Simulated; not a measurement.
Reactions of C4H8O2Si (`C=C[Si](O)(O)C=C`).

Computed with an electronic-structure code on PBE0-D4/def2-TZVP structures; ΔE is electronic, products minus reactants. CBS: MP2 limit from def2 TZ/QZ plus the TZ coupled-cluster correction, frozen cores. This one scheme is used for every species. Functionals use def2-TZVPP. B3LYP here is the variant with VWN-RPA as its local correlation; programs differ in this. Elements past krypton have def2 core potentials. For Sn outer-core shells are correlated without core-valence functions, which leaves a few kJ/mol of doubt a bond. One conformer a species, not always the lowest.

| reaction | CCSD(T)/CBS(def2) (kJ/mol) |
| --- | --- |
| `C=C[Si](O)(O)C=C` + `BN[SiH2]Cl` → `BN(C=C)[SiH2]Cl` + `C=C[SiH](O)O` | 54 |
| `C=C[Si](O)(O)C=C` + `CCCCCC` → `C=CCCCCCC` + `C=C[SiH](O)O` | 35 |
| `C=C[Si](O)(O)C=C` + `S[SiH2][SnH3]` → `C=C[Si](O)(O)S` + `C=C[SiH2][SnH3]` | -6 |
| `C=C[Si](O)(O)C=C` + `OB(O)O` → `C=COB(O)O` + `C=C[SiH](O)O` | ? |
| `C=C[Si](O)(O)C=C` + `C=CF` → `C=CC(=C)F` + `C=C[SiH](O)O` | 7 |

Problem. Fill in the missing values. (An estimate is asked.)

Solution. The calculation gave: `C=C[Si](O)(O)C=C` + `OB(O)O` → `C=COB(O)O` + `C=C[SiH](O)O`: +75.4 kJ/mol.

Largest T1 diagnostic: 0.013, for `C=C[SiH2][SnH3]`.

Wall-clock times of runs on species here: PBE0-D4/def2-TZVP vibrational analysis (7 runs), 30 s to 3.5 min each. They ran on 2 to 4 threads of various Arm Neoverse and Intel Xeon processors (where recorded). Some shared hosts; development build.
